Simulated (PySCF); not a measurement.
¹⁵N chemical shifts

- GFN2-xTB geometry
- shielding tensors at PBE0/pcSseg-1 (GIAO)
- run in PySCF 2.14.0 with density-fitted response routines
- one averaged value for each set of equivalent atoms, isolated molecule, a single conformation, non-relativistic Hamiltonian

Shieldings were converted by a linear fit to measured shifts: ¹⁵N (scatter 6.3 ppm rms vs CH3NO2, solution or neat liquid). Occasional misses reach two or three times the rms, and more in compound classes unlike the fitted ones.

Question: Give the ¹⁵N shifts of `CN(C)C=O`, `CN[SiH2]O[SiH3]`, `CO[Si@H](N)[SiH3]`, `CNC(C)=O`, `CC#CC[SiH2]/N=C(\C)C#N`.

Answer: 
```json
{"compound": "CN(C)C=O", "environment": "amide-type nitrogen", "δ (ppm)": "-282.7"}
{"compound": "CN[SiH2]O[SiH3]", "environment": "nitrogen bonded to C, Si, H", "δ (ppm)": "-374.8"}
{"compound": "CO[Si@H](N)[SiH3]", "environment": "nitrogen bonded to Si, 2 H", "δ (ppm)": "-375.3"}
{"compound": "CNC(C)=O", "environment": "amide-type nitrogen", "δ (ppm)": "-285.7"}
{"compound": "[CH3:1][C:2]#[C:3][CH2:4][SiH2:5]/[N:6]=[C:7](\\[CH3:8])[C:9]#[N:10]", "environment": "N6: imine nitrogen", "δ (ppm)": "-6.0"}
{"compound": "[CH3:1][C:2]#[C:3][CH2:4][SiH2:5]/[N:6]=[C:7](\\[CH3:8])[C:9]#[N:10]", "environment": "N10: nitrile nitrogen", "δ (ppm)": "-115.6"}
```

Timing: 4 timed runs behind this (PBE0/pcSseg-1 NMR shielding; inputs of 12 to 20 atoms) took 8.3 to 51 s of wall time each, on one thread of Arm Neoverse V1 (where recorded). Some hosts were shared with other jobs, which can slow a run.
